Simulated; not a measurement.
The gradient vanishes at this geometry of Se2Br2 (point group C2v).

```xyz
4

Se     0.0000     0.0000    -0.2463
Se     0.0000     0.0000     1.9464
Br     2.4855     0.0000    -0.8500
Br    -2.4855     0.0000    -0.8500
```
Charge 0, spin multiplicity 1.

Q: Is this stationary point a minimum or a saddle point for PBE-D3(BJ)/def2-TZVP, restricted? Give the evidence from the Hessian.

A: First-order saddle, 108i cm⁻¹. Harmonic wavenumbers (cm⁻¹): 108i, 61, 99, 160, 211, 352. The lowest imaginary mode moves mainly Se1. Stepping along it and relaxing lowers the energy by 14.5 kcal/mol: the network is kept, and the end is three-dimensional, 3 bonds (2 Br with 1 neighbour, 1 Se with 1 neighbour, 1 Se with 3 neighbours), SMILES [Se-][Se+](Br)Br (that point against this one: Br–Se 2.46 against 2.56 Å; sorted bond angles differing by up to 54°), and the point group is then Cs (minimum). The finite-difference Hessian keeps the D3 coordination weights fixed. Another start of this set ends 9.51 kcal/mol lower than the final point (Br[Se][Se]Br; C2).
